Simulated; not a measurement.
Reactions of `[CH3][In]([CH3])[SeH]`.

Gas-phase electronic energies from the program, PBE0-D4/def2-TZVP geometries. CCSD(T)/CBS is the MP2 limit (def2-TZVPP, def2-QZVPP) plus CCSD(T) − MP2 in def2-TZVPP, frozen cores. This one scheme is used for every species. DFT in def2-TZVPP. Elements past krypton have def2 core potentials. For I, In, Se, Ti, Y outer-core shells are correlated without core-valence functions, which leaves a few kJ/mol of doubt a bond. Scalar relativity is left out up to krypton. One conformer a species, not always the lowest.

| reaction | CCSD(T)/CBS(def2) (kJ/mol) |
| --- | --- |
| `[CH3][In]([CH3])[SeH]` + `F[SiH3]` → `F[SiH2][SeH]` + `[CH3][InH][CH3]` | 68 |
| `[CH3][In]([CH3])[SeH]` + `C=CC=[Se]` → `[CH3][InH][CH3]` + `C=CC(=[Se])[SeH]` | 154 |
| `[CH3][In]([CH3])[SeH]` + PH₃ → `P[SeH]` + `[CH3][InH][CH3]` | ? |
| `[CH3][In]([CH3])[SeH]` + `CC1=CC(C(F)(F)F)=[O+][Ti-]([OH])([F])([F])[O]1` → `CC1=CC(C(F)(F)F)=[O+][In-]([CH3])([CH3])[O]1` + `[OH][Ti]([F])([F])[SeH]` | ? |
| `[CH3][In]([CH3])[SeH]` + `NC(N)=S` → `[CH3][In]([CH3])[NH2]` + `NC(=S)[SeH]` | 131 |
| `[CH3][In]([CH3])[SeH]` + HI → `[CH3][In]([CH3])[I]` + H₂Se | -45 |
| `[CH3][In]([CH3])[SeH]` + H₂ → `[CH3][InH][SeH]` + CH₄ | -38 |
| `[CH3][In]([CH3])[SeH]` + `C[C](C)(C)[In]([F])[Cl]` → `[CH3][In]([CH3])[C](C)(C)C` + `[F][In]([Cl])[SeH]` | ? |
| `[CH3][In]([CH3])[SeH]` + `CBCl` → `CB(Cl)[SeH]` + `[CH3][InH][CH3]` | 62 |
| `[CH3][In]([CH3])[SeH]` + `C[O][Y]([CH3])[OH]` → `C[O][Y]([CH3])[O]C` + `[CH3][InH][SeH]` | 85 |

(1) Fill in the missing values. (Best estimate.)

Largest T1 diagnostic: 0.023, for `[OH][Ti]([F])([F])[SeH]`.

Answers

(1) Computed: `[CH3][In]([CH3])[SeH]` + PH₃ → `P[SeH]` + `[CH3][InH][CH3]`: +121.0 kJ/mol; `[CH3][In]([CH3])[SeH]` + `CC1=CC(C(F)(F)F)=[O+][Ti-]([OH])([F])([F])[O]1` → `CC1=CC(C(F)(F)F)=[O+][In-]([CH3])([CH3])[O]1` + `[OH][Ti]([F])([F])[SeH]`: +37.6 kJ/mol; `[CH3][In]([CH3])[SeH]` + `C[C](C)(C)[In]([F])[Cl]` → `[CH3][In]([CH3])[C](C)(C)C` + `[F][In]([Cl])[SeH]`: +48.7 kJ/mol.

Wall-clock times of runs on species here (2 to 23 atoms): PBE0-D4/def2-TZVPP single point (27 runs), 0.05 to 6 s each on 2 to 11 threads, plus one NVIDIA H100 GPU for 5 of the runs; PBE0-D4/def2-TZVP vibrational analysis (22 runs), 0.15 s to 3.8 min each on 2 to 4 threads, plus one NVIDIA H100 GPU for one of the runs. They ran on various AMD EPYC, Arm Neoverse and Intel Xeon processors (where recorded). Some hosts and some GPUs were shared, so the times are rough. The program was a development build.
